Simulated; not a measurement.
Dibenziodolium mesylate, `CS(=O)(=O)[O-].c1ccc2c(c1)[I+]c1ccccc1-2`. Total charge 0; singlet. Geometry PBE-D4/def2-SVP; atoms count from 1.

```xyz
29

C    -0.0396    4.2429   -3.3216
S     0.3763    3.2566   -1.8671
O     0.2468    4.1500   -0.6856
O    -0.7836    2.1853   -1.8720
O     1.6881    2.6055   -2.1181
H     0.7129    5.0499   -3.3899
H     0.0033    3.5900   -4.2119
H    -1.0519    4.6626   -3.1803
C    -0.7202    1.7221    2.5185
C    -0.5884    0.5919    3.3435
C    -0.3356   -0.6678    2.7903
C    -0.2129   -0.8297    1.3919
C    -0.3673    0.3373    0.6126
C    -0.6123    1.6075    1.1218
I    -0.1560   -0.0521   -1.4821
C     0.1723   -2.0371   -0.7043
C     0.4463   -3.1653   -1.4827
C     0.6280   -4.3997   -0.8385
C     0.5316   -4.4851    0.5624
C     0.2566   -3.3471    1.3291
C     0.0714   -2.0950    0.7030
H    -0.9044    2.7148    2.9555
H    -0.6766    0.6967    4.4351
H    -0.2249   -1.5440    3.4461
H    -0.6889    2.4927    0.4712
H     0.5221   -3.0979   -2.5791
H     0.8464   -5.2993   -1.4335
H     0.6747   -5.4548    1.0619
H     0.1858   -3.4308    2.4237
```

In the def2 sets I takes a core potential; there is no spin–orbit coupling. Single mean-field runs in def2-TZVP are fitted with def2-universal-jkfit.

Question: Estimate the Mulliken populations from the PBE0/def2-TZVP orbitals of the program.

Answer: 
```tsv
atom	charge (e)
C1	-0.37
S2	0.81
O3	-0.49
O4	-0.55
O5	-0.49
H6	0.15
H7	0.14
H8	0.15
C9	-0.14
C10	-0.09
C11	-0.24
C12	0.11
C13	0.05
C14	-0.13
I15	0.51
C16	0.02
C17	-0.19
C18	-0.12
C19	-0.09
C20	-0.24
C21	0.09
H22	0.14
H23	0.13
H24	0.12
H25	0.20
H26	0.14
H27	0.13
H28	0.13
H29	0.12
```
Mulliken values depend strongly on the basis.

Question: And the Mayer bond orders between heavy atoms (over 0.3)?

Answer: C1–S2 0.90 (1.81 Å); S2–O3 1.77 (1.49 Å); S2–O4 1.29 (1.58 Å); S2–O5 1.79 (1.49 Å); O4–I15 0.35 (2.36 Å); C9–C10 1.39 (1.41 Å); C9–C14 1.41 (1.41 Å); C10–C11 1.46 (1.40 Å); C11–C12 1.36 (1.41 Å); C12–C13 1.37 (1.41 Å); C12–C21 0.98 (1.47 Å); C13–C14 1.39 (1.39 Å); C13–I15 0.96 (2.14 Å); I15–C16 0.94 (2.16 Å); C16–C17 1.38 (1.40 Å); C16–C21 1.38 (1.41 Å); C17–C18 1.41 (1.40 Å); C18–C19 1.40 (1.41 Å); C19–C20 1.47 (1.40 Å); C20–C21 1.36 (1.41 Å).
